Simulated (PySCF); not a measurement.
Species: C2H9GeNS.
SMILES with atom numbers: `[CH3:1][N:2]([CH3:3])[GeH2:4][SH:5]` (hydrogens: H6, H7, H8 on C1; H9, H10, H11 on C3; H12, H13 on Ge4; H14 on S5)

Cartesian coordinates in Å at the PBE0-D3(BJ)/def2-SVP level; atoms count from 1:
```xyz
14
C2H9GeNS angstrom
C     -1.6379   -0.6302    0.7223
N     -0.4204    0.1221    0.5836
C     -0.5875    1.5434    0.4407
Ge     1.1162   -0.6822    0.0184
S      2.8316    0.3629    0.9918
H     -2.2162   -0.2788    1.5979
H     -2.3072   -0.5551   -0.1605
H     -1.4198   -1.6972    0.8827
H     -1.0752    1.8388   -0.5120
H     -1.2083    1.9438    1.2634
H      0.3898    2.0481    0.4974
H      1.3846   -0.5906   -1.5037
H      1.0208   -2.1412    0.4900
H      3.3708    0.7707   -0.1758
```

Computed with PySCF at PBE0/pcSseg-1, non-relativistic, on one gas-phase PBE0-D3(BJ)/def2-SVP geometry that isn't relaxed in the solvent. The solvent is an IEF-PCM continuum (cavity from Bondi-type radii × 1.2). Only the electrostatic response of the medium enters. Spin–orbit coupling is left out although an atom past zinc is present.

| run | E − E(gas) (kcal/mol) | HOMO (eV) | HOMO–LUMO gap (eV) | dipole (D) |
| --- | --- | --- | --- | --- |
| gas | 0.00 | -6.24 | 6.58 | 1.83 |
| P | -2.18 | -6.15 | 6.57 | 2.28 |
| Q | -3.18 | -6.14 | 6.57 | 2.52 |

Task: The runs were made in chloroform and dimethylsulfoxide. Which run belongs to which solvent?

Result: P = chloroform, Q = dimethylsulfoxide. The dielectric constants are 4.711 (chloroform), 46.83 (dimethylsulfoxide), and the energy falls further as ε rises. In this model the ground state sees the solvent through ε alone.

Task: How constant is the ratio of the lowering to (ε − 1)/(2ε + 1)?

Result: 
```tsv
solvent	(ε − 1)/(2ε + 1)	E − E(gas) (kcal/mol)	ratio (kcal/mol)	polarisation term (kcal/mol)
chloroform	0.356	-2.18	-6.1	-2.45
dimethylsulfoxide	0.484	-3.18	-6.6	-3.79
```

The ratio changes by +7.4 % in size from chloroform to dimethylsulfoxide. The polarisation term is half the interaction of the solute with the induced surface charges.

Timing: 3 timed runs behind this (PBE0/pcSseg-1 NMR shielding; inputs of 14 atoms) needed 34 to 38 s of wall time each, on one thread of Arm Neoverse N1. The hosts were shared with other jobs, which can slow a run.
